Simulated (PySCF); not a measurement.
## Electron correlation in Yb²⁺ (ytterbium, charge +2)

[Xe] 4f13 6s1, high-spin 3F determinant (an excited configuration). Calculation: PySCF 2.14, in ANO-RCC-VTZP (8s7p5d3f2g1h, 104 functions); scalar relativity by spin-free X2C-1e. Frozen: [Kr] 4d10; 22 electrons correlated.

| level | correlation energy (mhartree) |
| --- | --- |
| CCSD | -895.71 |
| (T) | -34.33 |
| CCSD(T) | -930.04 |

Diagnostics: T1 = 0.012, D1 = 0.0304, largest double amplitude 0.019.

Spin-orbit coupling, absent here, splits the open shell strongly.

Cost of the coupled-cluster step: of the order of 2.2 core-minutes, for 22 correlated electrons.

Iterations:

```
CC2 = 0
CCSD nocc = (np.int64(12), np.int64(10)), nmo = (81, 81)
frozen orbitals [[0, 1, 2, 3, 4, 5, 6, 7, 8, 9, 10, 11, 12, 13, 14, 15, 16, 17, 18, 19, 20, 21, 22], [0, 1, 2, 3, 4, 5, 6, 7, 8, 9, 10, 11, 12, 13, 14, 15, 16, 17, 18, 19, 20, 21, 22]]
max_cycle = 100
direct = 0
conv_tol = 1e-08
conv_tol_normt = 1e-06
diis_space = 8
diis_start_cycle = 0
Init t2, MP2 energy = -1.03551294017987
Init E_corr(UCCSD) = -1.03551294018009
cycle = 1  E_corr(UCCSD) = -0.832523557866379  dE = 0.202989382  norm(t1,t2) = 0.143536
cycle = 2  E_corr(UCCSD) = -0.919179023986122  dE = -0.0866554661  norm(t1,t2) = 0.0711252
cycle = 3  E_corr(UCCSD) = -0.896407770621167  dE = 0.0227712534  norm(t1,t2) = 0.0425936
cycle = 4  E_corr(UCCSD) = -0.895013897997433  dE = 0.00139387262  norm(t1,t2) = 0.0030108
cycle = 5  E_corr(UCCSD) = -0.895695403166316  dE = -0.000681505169  norm(t1,t2) = 0.00105268
cycle = 6  E_corr(UCCSD) = -0.895760239698008  dE = -6.48365317e-05  norm(t1,t2) = 0.000652839
cycle = 7  E_corr(UCCSD) = -0.895708415651467  dE = 5.18240465e-05  norm(t1,t2) = 0.000442483
cycle = 8  E_corr(UCCSD) = -0.895685667922288  dE = 2.27477292e-05  norm(t1,t2) = 0.000273523
cycle = 9  E_corr(UCCSD) = -0.895711715915239  dE = -2.6047993e-05  norm(t1,t2) = 0.00013015
cycle = 10  E_corr(UCCSD) = -0.895707124364117  dE = 4.59155112e-06  norm(t1,t2) = 5.90522e-05
cycle = 11  E_corr(UCCSD) = -0.895708961999516  dE = -1.8376354e-06  norm(t1,t2) = 3.35638e-05
cycle = 12  E_corr(UCCSD) = -0.895709503514744  dE = -5.41515229e-07  norm(t1,t2) = 2.00018e-05
cycle = 13  E_corr(UCCSD) = -0.895709375073939  dE = 1.28440805e-07  norm(t1,t2) = 1.12039e-05
cycle = 14  E_corr(UCCSD) = -0.895708705040186  dE = 6.70033753e-07  norm(t1,t2) = 8.23292e-06
cycle = 15  E_corr(UCCSD) = -0.895709621519806  dE = -9.1647962e-07  norm(t1,t2) = 4.98945e-06
cycle = 16  E_corr(UCCSD) = -0.895709123494158  dE = 4.98025648e-07  norm(t1,t2) = 2.38129e-06
cycle = 17  E_corr(UCCSD) = -0.895709137686428  dE = -1.41922699e-08  norm(t1,t2) = 9.42012e-07
cycle = 18  E_corr(UCCSD) = -0.895709208628486  dE = -7.09420586e-08  norm(t1,t2) = 5.0301e-07
cycle = 19  E_corr(UCCSD) = -0.895709196868556  dE = 1.17599306e-08  norm(t1,t2) = 2.48097e-07
cycle = 20  E_corr(UCCSD) = -0.895709191517946  dE = 5.35060951e-09  norm(t1,t2) = 1.53476e-07
UCCSD converged
E(UCCSD) = -14054.32419015603  E_corr = -0.8957091915179463
UCCSD(T) correction = -0.0343283917348752
```
